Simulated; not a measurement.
A set of 12 reactions (substitution), with CCSD(T)/CBS values in kJ/mol:

```csv
reaction,ΔE
`SC1BO1` + H₂Se → `[SeH]C1BO1` + H₂S,-1.8
`FC1C=CO1` + CH₃OH → `COC1C=CO1` + H–F,-27.7
`C=C(C)CO` + `N[SiH3]` → `OCN[SiH3]` + `C=CC`,24.0
`CNCSC` + `OBF` → `COBF` + `CSCN`,21.8
`C[Si@H](O)N[Si@@H](O)F` + `OB[SiH3]` → `COB[SiH3]` + `O[SiH2]N[SiH](O)F`,103.5
`C=C[SiH2]Br` + `O=CN[SiH3]` → `C=CN([SiH3])C=O` + `[SiH3]Br`,51.8
`FC1=C(F)[SiH2]1` + H₂S → `FC1=C(S)[SiH2]1` + H–F,-78.4
`CCCC(C(C)=O)C(C)=O` + HI → `CCI` + `CC(=O)C(C)C(C)=O`,-4.4
`N=COCF` + `FBS` → `FBSCF` + `N=CO`,-31.3
`C[SiH](O)O` + `NC[SeH]` → `CNC[SeH]` + `O[SiH2]O`,77.7
`O/C=N/[CH2][AlH2]` + H–F → `O/C=N/CF` + `[AlH3]`,54.2
`C[C](=N)[GeH3]` + `O[SiH2]O` → `CC(=N)O[SiH2]O` + GeH₄,-17.8
```

Gas-phase electronic energies from the program, PBE0-D4/def2-TZVP geometries. CCSD(T)/CBS adds triple-zeta CCSD(T) − MP2 to the extrapolated MP2 energy (def2 sets, frozen cores). This one scheme is used for every species. Double bonds are as drawn, so ΔE can hold a change between cis and trans. DFT in def2-TZVPP. B3LYP here is the variant with VWN-RPA as its local correlation; programs differ in this. def2 core potentials past Kr. For Br, Ge, I, Se outer-core shells are correlated without core-valence functions, which leaves a few kJ/mol of doubt a bond. Scalar relativity is left out up to krypton. Each species was taken in one conformer, which may not be the lowest.

Problem. Give the mean, mean absolute and largest difference (level minus CCSD(T)/CBS, kJ/mol) for: PBE0-D4, B3LYP-D4, ωB97X-V, B2PLYP, r2SCAN, B3LYP, HF/def2-TZVPP, MP2/def2-TZVPP, SCS-MP2/def2-TZVPP, CCSD/def2-TZVPP, HF/def2-QZVPP, HF/CBS(def2), MP2/CBS(def2), CCSD/CBS(def2). (Best estimate.)

Solution. The program gave:
| level | mean | mean absolute | largest |
| --- | --- | --- | --- |
| PBE0-D4 | -1.1 | 4.6 | -14.2 |
| B3LYP-D4 | -2.4 | 5.8 | -14.2 |
| ωB97X-V | -1.3 | 7.7 | -20.0 |
| B2PLYP | -1.7 | 5.3 | -13.0 |
| r2SCAN | -1.0 | 6.2 | -15.7 |
| B3LYP | -2.3 | 9.0 | -20.2 |
| HF/def2-TZVPP | -2.7 | 14.3 | -39.3 |
| MP2/def2-TZVPP | -0.5 | 3.4 | -9.8 |
| SCS-MP2/def2-TZVPP | -1.4 | 2.8 | -6.6 |
| CCSD/def2-TZVPP | 0.2 | 4.8 | -9.9 |
| HF/def2-QZVPP | -2.8 | 14.5 | -38.4 |
| HF/CBS(def2) | -2.8 | 14.5 | -38.3 |
| MP2/CBS(def2) | -0.2 | 5.5 | -16.4 |
| CCSD/CBS(def2) | 0.4 | 1.4 | 3.4 |

The largest T1 diagnostic in the set is 0.016, for `SC1BO1` (customary mark 0.02).

CCSD(T)/CBS is a level of theory with its own doubt, and the functionals carry their triple-zeta basis error, so these figures describe this set and don't rank the functionals.

Wall-clock times of runs on species here (2 to 24 atoms): PBE0-D4/def2-TZVPP single point (44 runs), 0.15 to 14 s each on 2 to 4 threads, plus one NVIDIA H100 GPU for 5 of the runs; wB97X-V/def2-TZVPP single point (44 runs), 0.4 to 19 s each on 2 to 4 threads, plus one NVIDIA H100 GPU for 5 of the runs; CCSD(T)/def2-TZVPP single point (44 runs), 0.25 s to 7.8 min each on 2 to 4 threads, plus one NVIDIA H100 GPU for 5 of the runs; PBE0-D4/def2-TZVP vibrational analysis (32 runs), 1.2 s to 3.2 min each on 2 to 4 threads. They ran on various AMD EPYC, Arm Neoverse and Intel Xeon processors (where recorded). Some hosts and some GPUs were shared, so the times are rough. The program was a development build.
